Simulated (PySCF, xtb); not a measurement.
ethynylcyclobutane (C6H8), SMILES C#CC1CCC1.

xtb 6.7.1 with GFN2-xTB at its own geometry gives an orbital gap of 6.64 eV and a dipole moment of 0.64 D.

Geometry optimised at B3LYP-D3(BJ)/def2-SVP.

Q: What does PySCF with ωB97X/def2-TZVP give? (The exact figures need the calculation; the answer reports its results.)

A: gap 12.87 eV (levels -9.89 and 2.98 eV), dipole 0.88 D.
